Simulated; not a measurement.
Results of a calculation; reference values are marked as such.
The radon ion Rn2+, configuration [Hg] 6p4. Level of theory: non-relativistic Kohn-Sham, LDA (Slater exchange, Perdew-Wang correlation), spin-polarised, spherical densities, point nucleus; open shells are filled with parallel spins first (spin-orbit coupling, left out, can overturn this in heavy ions); relativity is left out, which matters for an element this heavy (a radial shooting solver on a logarithmic mesh with Libxc functionals).

X-ray form factor f0, the Fourier transform of the density (f0(0) = 84):

sin(theta)/lambda (1/angstrom),f0 (electrons)
0.05,82.938
0.1,80.074
0.15,76.158
0.2,71.926
0.25,67.827
0.3,64.014
0.4,57.185
0.5,51.197
0.6,46.013
0.8,37.895
1,31.776
1.25,25.608
1.5,20.843
2,15.302

The calculation behind this needed 0.32 s of wall time on one thread (processor not recorded).
